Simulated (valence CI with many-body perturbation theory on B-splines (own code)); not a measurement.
Values are calculated unless marked as measured or tabulated.
## Run record, Fl⁴⁹⁺

Method: valence CI with perturbative core correlation (CI+MBPT): five valence electrons over a frozen Dirac-Fock core [Kr] 4d10 4f14, a basis of 6 s, 6 p, 5 d, 3 f, 1 g functions for each j, with the two-electron term Σ2, the three-electron term Σ3, Breit, model QED; selected single and double excitations, second order for the rest, scaled by the run's own slope (own B-spline code, finite nucleus).

Command, and the settings that its task file holds:

```sh
python run_cv.py task.json out
```

```
atom Fl  Z=114  mass_number=290  rms_radius_fm=6.1036
core [Kr] 4d10 4f14
valence 5s2 5p3
avg = 1
basis = S
breit = 1
cap = 10000
capref = 1200
cscale = 1
de = 0.0
dress = 0
eps = 2e-08
extrap = 1
h = 0.27
hh = 1
l2 = 3
lcore = 6
maxit = 60
n2 = 5
natural = 1
nlev = 21
nno = [3, 3, 3, 2, 1]
nroot = 26
nsp = [3, 3, 2, 1, 0]
pt2 = 1
qed = 1
rpa = 1
s1 = 0
s2 = 1
s3 = 1
screen = 1
tol = 2e-05
whole = 1
```

It took 110 s on 1 thread of Arm Neoverse N1 (shared host).

Log. The first blocks belong to the next ion, which gives the ionisation energy. Fields: 2J, parity (1 odd), roots, reference size, generating configurations, candidates as configurations/state functions, variational space P, stored matrix elements, Davidson steps; e2 is the range of second-order energies in hartree. The first line gives the box (bohr), its intervals, the orbitals and the steps of their self-consistent field. Window is the range of levels sought, series limit the energy at which the first omitted orbital would enter, core excitation an estimate of the first excitation out of the core, left out the lowest levels not solved, and shifts from estimates the range by which levels moved from their first estimate, all in cm⁻¹.

```
rmax 3.0 intervals 56 orbitals 36 references ['5s2 5p3', '5s2 5p2 5d', '5s 5p4', '5s2 5p2 5f', '5s2 5p 5d2'] scf 4 t 2.3
2J=0 par=0 roots 2 ref 16 generators 5 cand 2468/3820 P 720/1000 nnz 0 it 0
2J=0 par=0 roots 2 ref 16 generators 8 cand 2460/4106 P 1041/1511 nnz 0 it 4
   second order: generators 12 cand 4160/7622 e2 -0.00002 -0.00001
reference levels 428, estimated 26, window 3163278 1/cm; series limit 5428178, core excitation 3954098
2J=3 par=1 roots 2 ref 46 generators 2 cand 1307/5775 P 917/3555 nnz 2.1e+06 it 4
2J=3 par=1 roots 2 ref 46 generators 9 cand 5732/56512 P 1589/7056 nnz 6.1e+06 it 5
   second order: generators 17 cand 9484/112824 e2 -0.00006 -0.00004
2J=3 par=0 roots 2 ref 61 generators 5 cand 4084/29647 P 886/3578 nnz 1.4e+06 it 4
2J=3 par=0 roots 2 ref 61 generators 12 cand 8519/82051 P 2022/9994 nnz 9.6e+06 it 5
   second order: generators 20 cand 9317/101789 e2 -0.00015 -0.00004
2J=5 par=0 roots 2 ref 63 generators 4 cand 3899/34196 P 817/3551 nnz 1.5e+06 it 4
2J=5 par=0 roots 2 ref 63 generators 10 cand 7355/88269 P 1880/9992 nnz 1.1e+07 it 5
   second order: generators 20 cand 10682/149488 e2 -0.00014 -0.00007
2J=5 par=1 roots 2 ref 44 generators 3 cand 3326/23662 P 818/3553 nnz 1.6e+06 it 4
2J=5 par=1 roots 2 ref 44 generators 13 cand 10028/124410 P 1833/9994 nnz 1e+07 it 5
   second order: generators 22 cand 12361/185964 e2 -0.00009 -0.00007
2J=1 par=1 roots 1 ref 29 generators 2 cand 1813/7124 P 874/3003 nnz 1.6e+06 it 4
2J=1 par=1 roots 1 ref 29 generators 8 cand 5645/29558 P 1267/4379 nnz 2.3e+06 it 5
   second order: generators 14 cand 9364/62642 e2 -0.00006 -0.00006
2J=1 par=0 roots 1 ref 40 generators 4 cand 3905/18862 P 1101/3549 nnz 1.4e+06 it 4
2J=1 par=0 roots 1 ref 40 generators 8 cand 5952/30958 P 2003/7178 nnz 4.5e+06 it 5
   second order: generators 14 cand 7314/44579 e2 -0.00007 -0.00007
left out: unestimated 4641263, estimated 3741033, shifts from estimates -98 to 65
operators 9.2
```

The Davidson iterations converged. The settings are bad on purpose, so the numbers may not be properties of the ion.

No measured spectrum was set against this ion. As an estimate, large intervals hold to a few tenths of a per cent, small ones and those within an open d or f shell to about a per cent. The list stops below the first excitations out of the core. The start configuration was taken from a lighter ion of the sequence.

```
Valence energy                            : -462.8566 hartree
Ionisation energy                         : 2122.8 eV
Reference configurations for the orbitals : 5s2 5p3, 5s2 5p2 5d, 5s 5p4, 5s2 5p2 5f, 5s2 5p 5d2
Radial orbitals                           : 36
Box radius                                : 2.987 bohr
Largest variational space                 : 9994
Lowest levels                             : (5s^2 5p1/2^2 5p3/2) J=3/2 0, (5s^2 5p1/2^2 5d3/2) J=3/2 1423700, (5s^2 5p1/2^2 5d5/2) J=5/2 1876100, (5s^2 5p1/2 5p3/2^2) J=3/2 2395000, (5s^2 5p1/2 5p3/2^2) J=5/2 2430500, (5s^2 5p1/2 5p3/2^2) J=1/2 2482100 cm⁻¹
```

Levels are named by their leading jj configuration (3d3/2^4 stands for four electrons in 3d with j = 3/2), which in mixed levels can hold well under half, so a name can repeat and another be missing.
